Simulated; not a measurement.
The lawrencium ion Lr31+, configuration [Xe] 4f14 5d4 (the NIST ground configuration). Calculated with a radial shooting solver on a logarithmic mesh with Libxc functionals: scalar-relativistic Kohn-Sham, PBE, spin-polarised, spherical densities, point nucleus; open shells are filled with parallel spins first (spin-orbit coupling, left out, can overturn this in heavy ions).

Normalised radial functions P(r) = r R(r), r in bohr:

```
   r/bohr * 4f up, o 5p up, + 5d down (the largest magnitude, 1.99, reaches the edge; | marks zero, & curves that meet)
 0.001598                             &
 0.002081                             &
 0.002688                             &o
   0.0035                             &o
 0.004557                             &o
 0.005934                             & o
 0.007726                             &  o
 0.009981                             &   o
    0.013                             *+   o
  0.01692                             *+    o
  0.02204                             * +    o
  0.02869                             *  +   o
  0.03736                             |*   &
  0.04826                             |o*    +
  0.06284                         o   |   *    +
  0.08183                    o        |      * +
   0.1066                    o        |     +     *
   0.1387                           o+|                  *
   0.1807                    +        |        o              *
   0.2334                +            |             o            *
   0.3039                      +      |     o                 *
   0.3957                   o         |      +         *
   0.5152       o                     |        *         +
   0.6709          o                  |  *                +
   0.8736                    o        |*          +
    1.128                           o *   +
    1.469                             &+
    1.913                             &
```

4f up: eigenvalue -1542.9 eV, 0 radial nodes, <r> = 0.284 bohr, 90 % of the charge inside 0.432 bohr. 5p up: eigenvalue -1141.1 eV, 3 radial nodes at r = 0.0512, 0.146, 0.337 bohr, <r> = 0.566 bohr, 90 % of the charge inside 0.792 bohr. 5d down (empty): eigenvalue -950.85 eV, 2 radial nodes at r = 0.133, 0.348 bohr, <r> = 0.611 bohr, 90 % of the charge inside 0.865 bohr.

Time and hardware: the run behind this needed 0.29 s on one thread (processor not recorded).
